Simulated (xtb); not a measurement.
Input for xtb:
```
$ xtb mol.xyz --gfn 2 --chrg 1 --uhf 1 --etemp 5000 --json

# file mol.xyz
13

C     -0.17354329     1.24415491    -0.15933187
C      1.06367530     0.54031798     0.42435446
C      0.81255235    -0.91608096     0.05424793
O     -0.53703760    -1.07661452    -0.15989436
C     -1.20717736     0.12496501    -0.17174122
H     -0.48637784     2.10354056     0.42796667
H      0.01051107     1.58739492    -1.18036552
H      1.99710065     0.92504830     0.02182691
H      1.10209841     0.64308487     1.51162721
H      1.14579578    -1.66731876     0.79117889
H      1.34548015    -1.21940674    -0.87276493
H     -1.87761105     0.15262882     0.71433145
H     -1.91373835     0.12780251    -1.01982151
```

Problem. What does this run give for the total energy (a free energy at this electronic temperature), partial charges in atom order?

Solution. 
```yaml
total energy (a free energy at this electronic temperature): -16.2172 Eh
partial_charges_in_atom_order: C1 -0.07, C2 -0.07, C3 0.06, O4 -0.13, C5 0.06, H6 0.13, H7 0.14, H8 0.13, H9 0.14, H10 0.15, H11 0.16, H12 0.16, H13 0.15
```
